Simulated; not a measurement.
Reactions of C₃H₉GeN (`C[CH](C)[Ge][NH2]`).

Isolated molecules relaxed with PBE0-D4/def2-TZVP; ΔE leaves out vibrations. CBS: MP2 limit from def2 TZ/QZ plus the TZ coupled-cluster correction, frozen cores. This one scheme is used for every species. def2 core potentials past Kr. For Ge, In, Mg, Sn outer-core shells are correlated without core-valence functions, which leaves a few kJ/mol of doubt a bond. Scalar relativity is left out up to krypton. One conformer a species, not always the lowest.

| reaction | CCSD(T)/CBS(def2) (kJ/mol) |
| --- | --- |
| `C[CH](C)[Ge][NH2]` + H–F → `[NH2][Ge][F]` + propane | ? |
| `C[CH](C)[Ge][NH2]` + `[CH3][In]([OH])[Cl]` → `C[O][In]([CH3])[Cl]` + `C[CH2][Ge][NH2]` | 52 |
| `C[CH](C)[Ge][NH2]` + `[NH2][Sn]([Cl])([Cl])[Cl]` → `CC(C)[NH][Sn]([Cl])([Cl])[Cl]` + `[NH2][GeH]` | ? |
| `C[CH](C)[Ge][NH2]` + silanol → `[NH2][Ge][O][SiH3]` + propane | -123 |
| `C[CH](C)[Ge][NH2]` + tert-butanol → `CC(C)OC(C)(C)C` + `[NH2][GeH]` | 51 |
| `C[CH](C)[Ge][NH2]` + `C[CH2][Mg][OH]` → `C[CH2][Mg][O]C` + `C[CH2][Ge][NH2]` | 57 |
| `C[CH](C)[Ge][NH2]` + `[OH][In]([OH])[SH]` → `C[O][In]([OH])[SH]` + `C[CH2][Ge][NH2]` | 62 |
| `C[CH](C)[Ge][NH2]` + trimethylsilane → tetramethylsilane + `C[CH2][Ge][NH2]` | -46 |

(1) Fill in the missing values. (An estimate is asked.)

Largest T1 diagnostic: 0.016, for `[OH][In]([OH])[SH]`.

## Answers

(1) The program gave: `C[CH](C)[Ge][NH2]` + H–F → `[NH2][Ge][F]` + propane: -137.7 kJ/mol; `C[CH](C)[Ge][NH2]` + `[NH2][Sn]([Cl])([Cl])[Cl]` → `CC(C)[NH][Sn]([Cl])([Cl])[Cl]` + `[NH2][GeH]`: +34.0 kJ/mol.

Wall-clock times of runs on species here (2 to 24 atoms): PBE0-D4/def2-TZVP relaxation (20 runs), 0.76 s to 2.4 min each on 2 to 8 threads, plus one NVIDIA H100 GPU for 4 of the runs; PBE0-D4/def2-TZVP vibrational analysis (15 runs), 1.2 s to 8.9 min each on 2 to 8 threads, plus one NVIDIA H100 GPU for one of the runs. They ran on various AMD EPYC, Arm Neoverse and Intel Xeon processors (where recorded). Some hosts and some GPUs were shared, and the program was a development build.
